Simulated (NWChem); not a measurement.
System: AlNH6O2; SMILES of its parts N.[OH][AlH][OH]

Here is an NWChem input.

```
start job
memory heap 200 mb stack 900 mb global 1100 mb
geometry units angstroms noautosym
  Al     0.229884     0.003173    -0.334440
  H      0.365705     0.022709    -1.932837
  O      0.530218     1.489130     0.509447
  H      1.317274     2.019041     0.381222
  O      0.525507    -1.498129     0.483101
  H      1.334374    -2.001222     0.386952
  N     -1.752650     0.000406     0.076273
  H     -2.160961    -0.973214    -0.032206
  H     -2.304317     0.688764    -0.513280
  H     -1.832870     0.293841     1.096499
end
basis spherical
  * library def2-svp
end
dft
  xc pbe0
  grid fine
  iterations 150
end
driver
  maxiter 120
  tight
end
task dft optimize
task dft freq
```

NWChem printed, in part:

```
             Northwest Computational Chemistry Package (NWChem) 7.3.0
             --------------------------------------------------------

                             Geometry "geometry" -> ""
                             -------------------------

 Output coordinates in angstroms (scale by  1.889725989 to convert to a.u.)

  No.       Tag          Charge          X              Y              Z
 ---- ---------------- ---------- -------------- -------------- --------------
    1 Al                  13.0000     0.32786145     0.00264876    -0.41808107
    2 H                    1.0000     0.46368245     0.02218476    -2.01647807
    3 O                    8.0000     0.62819545     1.48860576     0.42580593
    4 H                    1.0000     1.41525145     2.01851676     0.29758093
    5 O                    8.0000     0.62348445    -1.49865324     0.39945993
    6 H                    1.0000     1.43235145    -2.00174624     0.30331093
    7 N                    7.0000    -1.65467255    -0.00011824    -0.00736807
    8 H                    1.0000    -2.06298355    -0.97373824    -0.11584707
    9 H                    1.0000    -2.20633955     0.68823976    -0.59692107
   10 H                    1.0000    -1.73489255     0.29331676     1.01285793

 Effective nuclear repulsion energy (a.u.)     176.7165693287

                                Z-matrix (autoz)
                                --------

 Units are Angstrom for bonds and degrees for angles

      Type          Name      I     J     K     L     M      Value
      ----------- --------  ----- ----- ----- ----- ----- ----------
    1 Stretch                  1     2                       1.60428
    2 Stretch                  1     3                       1.73505
    3 Stretch                  1     5                       1.73484
    4 Stretch                  1     7                       2.02463
    5 Stretch                  3     4                       0.95745
    6 Stretch                  5     6                       0.95740
    7 Stretch                  7     8                       1.06133
    8 Stretch                  7     9                       1.06101
    9 Stretch                  7    10                       1.06461
   10 Bend                     1     3     4               123.44654
   11 Bend                     1     5     6               123.46182
   12 Bend                     1     7     8               110.93058
   13 Bend                     1     7     9               113.29891
   14 Bend                     1     7    10               105.53389
   15 Bend                     2     1     3               117.35540
   16 Bend                     2     1     5               117.75119
   17 Bend                     2     1     7               106.56081
   18 Bend                     3     1     5               118.84503
   19 Bend                     3     1     7                94.12909
   20 Bend                     5     1     7                94.01864
   21 Bend                     8     7     9               109.77545
   22 Bend                     8     7    10               108.77230
   23 Bend                     9     7    10               108.32986
   24 Torsion                  2     1     3     4         -51.33291
   25 Torsion                  2     1     5     6          55.14581
   26 Torsion                  2     1     7     8          79.71027
   27 Torsion                  2     1     7     9         -44.28400
   28 Torsion                  2     1     7    10        -162.64946
   29 Torsion                  3     1     5     6         -96.80842
   30 Torsion                  3     1     7     8        -160.15003
   31 Torsion                  3     1     7     9          75.85569
   32 Torsion                  3     1     7    10         -42.50977
   33 Torsion                  4     3     1     5         100.73107
   34 Torsion                  4     3     1     7        -162.37813
   35 Torsion                  5     1     7     8         -40.81197
   36 Torsion                  5     1     7     9        -164.80625
   37 Torsion                  5     1     7    10          76.82829
   38 Torsion                  6     5     1     7         166.23600

                           NWChem Geometry Optimization
                           ----------------------------

 maximum gradient threshold         (gmax) =   0.000015
 rms gradient threshold             (grms) =   0.000010
 maximum cartesian step threshold   (xmax) =   0.000060
 rms cartesian step threshold       (xrms) =   0.000040
 fixed trust radius                (trust) =   0.300000
 source of zmatrix                         =   autoz

          -------------------
          Energy Minimization
          -------------------

 Using diagonal initial Hessian
 Scaling for Hessian diagonals: bonds = 1.00  angles = 0.25  torsions = 0.10

          --------
          Step   0

                                 NWChem DFT Module
                                 -----------------

 Summary of "ao basis" -> "ao basis" (spherical)
 ------------------------------------------------------------------------------
       Tag                 Description            Shells   Functions and Types
 ---------------- ------------------------------  ------  ---------------------
 Al                         def2-svp                 8       18   4s3p1d
 H                          def2-svp                 3        5   2s1p
 O                          def2-svp                 6       14   3s2p1d
 N                          def2-svp                 6       14   3s2p1d

            General Information
            -------------------
          SCF calculation type: DFT
          Wavefunction type:  closed shell.
          No. of atoms     :    10
          No. of electrons :    42
           Alpha electrons :    21
            Beta electrons :    21
          Charge           :     0
          Spin multiplicity:     1
          Use of symmetry is: off; symmetry adaption is: off
          Maximum number of iterations: 150
          AO basis - number of functions:    90
                     number of shells:    44
          Convergence on energy requested:  1.00D-06
          Convergence on density requested:  1.00D-05
          Convergence on gradient requested:  5.00D-04

              XC Information
              --------------
                         PBE0 Method XC Functional
                     Hartree-Fock (Exact) Exchange  0.250
          PerdewBurkeErnzerhof Exchange Functional  0.750
            Perdew 1991 LDA Correlation Functional  1.000 local
           PerdewBurkeErnz. Correlation Functional  1.000 non-local

             Grid Information
             ----------------
          Grid used for XC integration:  fine
          Radial quadrature: Mura-Knowles
          Angular quadrature: Lebedev.
          Tag              B.-S. Rad. Rad. Pts. Rad. Cut. Ang. Pts.
          ---              ---------- --------- --------- ---------
          Al                  1.25      123           9.0       770
          H                   0.35       60          12.0       590
          O                   0.60       70          10.0       590
          N                   0.65       70          10.0       590
          Grid pruning is: on
          Number of quadrature shells:   693
          Spatial weights used:  Erf1

      Superposition of Atomic Density Guess
      -------------------------------------

 Sum of atomic energies:        -448.41358059

      Non-variational initial energy
      ------------------------------

 Total energy =    -449.528632
 1-e energy   =    -970.042797
 2-e energy   =     343.797596
 HOMO         =      -0.385989
 LUMO         =       0.024796

   convergence    iter        energy       DeltaE   RMS-Dens  Diis-err
 ---------------- ----- ----------------- --------- --------- ---------
 d= 0,ls=0.0,diis     1   -450.6640197313 -6.27D+02  1.82D-02  1.19D+00
 d= 0,ls=0.0,diis     2   -450.5535110182  1.11D-01  1.10D-02  2.47D+00
 d= 0,ls=0.0,diis     3   -450.7927816489 -2.39D-01  9.81D-04  1.59D-02
 d= 0,ls=0.0,diis     4   -450.7942815632 -1.50D-03  2.82D-04  8.60D-04
 d= 0,ls=0.0,diis     5   -450.7943675724 -8.60D-05  6.62D-05  1.22D-04
  Resetting Diis
 d= 0,ls=0.0,diis     6   -450.7943804107 -1.28D-05  1.49D-05  2.67D-06
 d= 0,ls=0.0,diis     7   -450.7943807105 -3.00D-07  3.68D-06  7.46D-08

[...]

      ----------------------
      Optimization converged
      ----------------------

  Step       Energy      Delta E   Gmax     Grms     Xrms     Xmax
  ---- ---------------- -------- -------- -------- -------- --------
@   87    -450.79998782 -2.2D-09  0.00000  0.00000  0.00002  0.00006
                                     ok       ok       ok       ok

                                Z-matrix (autoz)
                                --------

 Units are Angstrom for bonds and degrees for angles

      Type          Name      I     J     K     L     M      Value     Gradient
      ----------- --------  ----- ----- ----- ----- ----- ---------- ----------
    1 Stretch                  1     2                       1.60169    0.00000
    2 Stretch                  1     3                       1.73834   -0.00000
    3 Stretch                  1     5                       1.73845    0.00000
    4 Stretch                  1     7                       2.01921    0.00000
    5 Stretch                  3     4                       0.95711    0.00000
    6 Stretch                  5     6                       0.95711    0.00000
    7 Stretch                  7     8                       1.02175   -0.00000
    8 Stretch                  7     9                       1.01881   -0.00000
    9 Stretch                  7    10                       1.02171   -0.00000
   10 Bend                     1     3     4               124.25519    0.00000
   11 Bend                     1     5     6               124.30459   -0.00000
   12 Bend                     1     7     8               105.78925    0.00000
   13 Bend                     1     7     9               117.52604   -0.00000
   14 Bend                     1     7    10               105.89193   -0.00000
   15 Bend                     2     1     3               117.55110   -0.00000
   16 Bend                     2     1     5               117.62525    0.00000
   17 Bend                     2     1     7               108.76490   -0.00000
   18 Bend                     3     1     5               118.75631   -0.00000
   19 Bend                     3     1     7                93.09844    0.00000
   20 Bend                     5     1     7                92.84502   -0.00000
   21 Bend                     8     7     9               109.16274   -0.00000
   22 Bend                     8     7    10               109.03656    0.00000
   23 Bend                     9     7    10               109.14657    0.00000
   24 Torsion                  2     1     3     4         -56.12225    0.00000
   25 Torsion                  2     1     5     6          58.68473    0.00000
   26 Torsion                  2     1     7     8         122.18651    0.00000
   27 Torsion                  2     1     7     9           0.04373   -0.00000
   28 Torsion                  2     1     7    10        -122.15944    0.00000
   29 Torsion                  3     1     5     6         -93.28359    0.00000
   30 Torsion                  3     1     7     8        -117.30865   -0.00000
   31 Torsion                  3     1     7     9         120.54857   -0.00000
   32 Torsion                  3     1     7    10          -1.65460    0.00000
   33 Torsion                  4     3     1     5          95.86669    0.00000
   34 Torsion                  4     3     1     7        -169.17650    0.00000
   35 Torsion                  5     1     7     8           1.70868   -0.00000
   36 Torsion                  5     1     7     9        -120.43409   -0.00000
   37 Torsion                  5     1     7    10         117.36274    0.00000
   38 Torsion                  6     5     1     7         171.61018    0.00000

                         Geometry "geometry" -> "geometry"
                         ---------------------------------

 Output coordinates in angstroms (scale by  1.889725989 to convert to a.u.)

[...]

 Rotational Constants
 --------------------
 A=   0.199112 cm-1  (  0.286472 K)
 B=   0.174192 cm-1  (  0.250617 K)
 C=   0.112489 cm-1  (  0.161842 K)

 Temperature                      =   298.15K
 frequency scaling parameter      =   1.0000

 Zero-Point correction to Energy  =   45.693 kcal/mol  (  0.072816 au)
 Thermal correction to Energy     =   50.542 kcal/mol  (  0.080543 au)
 Thermal correction to Enthalpy   =   51.134 kcal/mol  (  0.081487 au)

 Total Entropy                    =   83.038 cal/mol-K
   - Translational                =   38.999 cal/mol-K (mol. weight =  79.0214)
   - Rotational                   =   25.517 cal/mol-K (symmetry #  =        1)
   - Vibrational                  =   18.523 cal/mol-K

 Cv (constant volume heat capacity) =   25.880 cal/mol-K
   - Translational                  =    2.979 cal/mol-K
   - Rotational                     =    2.979 cal/mol-K
   - Vibrational                    =   19.921 cal/mol-K

[normal modes left out]

 ----------------------------------------------------------------------------
 Normal Eigenvalue ||           Projected Infra Red Intensities
  Mode   [cm**-1]  || [atomic units] [(debye/angs)**2] [(KM/mol)] [arbitrary]
 ------ ---------- || -------------- ----------------- ---------- -----------
    1       -0.000 ||    0.000297           0.007         0.289       0.039
    2       -0.000 ||    0.000356           0.008         0.347       0.047
    3        0.000 ||    0.000524           0.012         0.511       0.068
    4        0.000 ||    0.001007           0.023         0.982       0.132
    5        0.000 ||    0.003124           0.072         3.046       0.409
    6        0.000 ||    0.000796           0.018         0.776       0.104
    7       69.404 ||    0.011771           0.272        11.475       1.540
    8      155.960 ||    0.007008           0.162         6.832       0.917
    9      177.974 ||    0.048067           1.109        46.858       6.287
   10      197.655 ||    0.048023           1.108        46.815       6.281
   11      219.065 ||    0.125959           2.906       122.791      16.475
   12      280.410 ||    0.083748           1.932        81.642      10.954
   13      461.784 ||    0.001802           0.042         1.756       0.236
   14      513.208 ||    0.082813           1.911        80.730      10.832
   15      565.560 ||    0.267093           6.162       260.376      34.935
   16      621.375 ||    0.001933           0.045         1.884       0.253
   17      646.290 ||    0.154262           3.559       150.382      20.177
   18      676.728 ||    0.099870           2.304        97.358      13.063
   19      726.507 ||    0.065073           1.501        63.436       8.511
   20      759.636 ||    0.163095           3.763       158.993      21.332
   21      877.908 ||    0.250988           5.790       244.675      32.829
   22     1171.028 ||    0.261099           6.024       254.532      34.151
   23     1605.319 ||    0.025432           0.587        24.792       3.326
   24     1623.403 ||    0.024558           0.567        23.940       3.212
   25     1882.051 ||    0.274408           6.331       267.507      35.892
   26     3490.444 ||    0.019503           0.450        19.013       2.551
   27     3620.266 ||    0.080938           1.867        78.902      10.586
   28     3644.787 ||    0.063032           1.454        61.447       8.244
   29     3994.844 ||    0.058145           1.341        56.683       7.605
   30     3996.088 ||    0.068889           1.589        67.157       9.011
 ----------------------------------------------------------------------------
```

Level: PBE0/def2-SVP.
